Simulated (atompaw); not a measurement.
## Logarithmic derivatives: Th, PAW (atompaw)

```
Element                 : thorium (Th)
Generator               : atompaw 4.2.0.5
Type                    : PAW
Functional              : LDA (PW92)
Relativity              : scalar-relativistic
Frozen core             : [Xe] 4f14 5d10 6s2
Valence charge          : 10
Reference configuration : 5f0 6p6 6d2 7s2 7p0
Partial waves           : 7s (bound): rc 3.00 bohr; 7s channel at 2.25 Ry: rc 3.00 bohr; 6p (bound): rc 2.85 bohr; 7p (bound, empty): rc 2.95 bohr; 6d (bound): rc 2.60 bohr; 6d channel at 2 Ry: rc 3.00 bohr; 5f (bound, empty): rc 3.00 bohr; 5f channel at 0.55 Ry: rc 1.50 bohr
Local potential         : troulliermartins scheme with l = 4 at -0.5 Ry, radius 2.80 bohr
Core correction         : smooth core density matched at 2.90 bohr
Augmentation charge     : sinc compensation charge, radius 2.80 bohr; PAW radius 3.00 bohr; waves and projectors: custom rrkj vanderbiltortho
```

The phase is arctan(r·u′/u) with u = r·R(r), unwrapped; energies in Ry, scanned from -4 to 5 Ry. A pole is an energy at which the radial function vanishes at the test radius. The pseudo phase is shifted by a multiple of π to meet the all-electron one at the reference energy, and phase errors are pseudo minus all-electron; the curves can meet again beyond the range given. Levels narrower than the energy grid can be missing from the lists of poles.

Problem. For each channel, where are the poles, and over which energies does the pseudopotential scatter like the atom?

Solution.

| channel | radius (bohr) | reference energy (Ry) | poles, all-electron | poles, pseudo | unbroken range about the reference energy with phases within 0.05 rad | phase error 1 Ry above the reference energy (rad) |
| --- | --- | --- | --- | --- | --- | --- |
| s | 3.02 | -0.34 | -3.32, 2.62 | 2.61, 3.36 | -3.0 to 3.1 | -0.006 |
| p | 3.02 | -0.10 | -1.45, 4.39 | -1.45 | below 1.2 | +0.013 |
| d | 3.02 | -0.24 | 0.86 | 0.86 | below 3.3 | -0.000 |
| f | 3.02 | -0.29 | -0.15, 3.96 | -0.15, 4.49 | below 1.6 | +0.000 |

Note: ghost state, extra bound levels that the all-electron valence spectrum of the same l lacks: s at -56.5 eV. A true bound ghost makes a file unfit for plane-wave use.

Phases in the p channel:

```
E (Ry)  all-electron  pseudo
 -4.00         1.373   1.374
 -3.52         1.350   1.351
 -3.04         1.312   1.313
 -2.56         1.232   1.234
 -2.08         0.825   0.827
 -1.60        -1.459  -1.459
 -1.12        -1.681  -1.680
 -0.64        -1.769  -1.769
 -0.16        -1.854  -1.854
  0.32        -1.981  -1.981
  0.80        -2.261  -2.253
  1.28        -3.108  -3.049
  1.76        -4.080  -4.022
  2.24        -4.406  -4.369
  2.72        -4.540  -4.510
  3.20        -4.613  -4.584
  3.68        -4.661  -4.632
  4.16        -4.697  -4.665
  4.64        -4.728  -4.691
```

Time and hardware: the atompaw run behind this took 17 s on one thread (processor not recorded).
